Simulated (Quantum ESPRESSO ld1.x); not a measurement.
The numbers below are computed, except where a source is named.
Fm XCVII, configuration [He] 2s2.

Code: ld1.x of Quantum ESPRESSO 7.5. Model: Dirac Kohn-Sham, PBEsol, spin-unpolarised, spherical densities, point nucleus.

Energy parts (Ry):
| part | energy |
|---|---|
| total | -29531.15 |
| kinetic | 43762.34 |
| electron-nucleus | -73710.74 |
| Hartree | 629.77 |
| exchange-correlation | -212.52 |

Orbitals (lengths in bohr, moments of r in powers of bohr):
orbital  occ.  eigenvalue (Ry)      <r^2>
1s1/2       2         -11543.7  0.0002023
2s1/2       2         -2937.40   0.002762

The highest occupied level is 2s1/2 at -39965 eV. Summed over all electrons, <r^2> = 0.005929 bohr^2, which gives a Langevin (diamagnetic) susceptibility term of -0.0047 x 10^-6 cm^3/mol.

The run behind this took 0.53 s of wall time on one thread (processor not recorded).
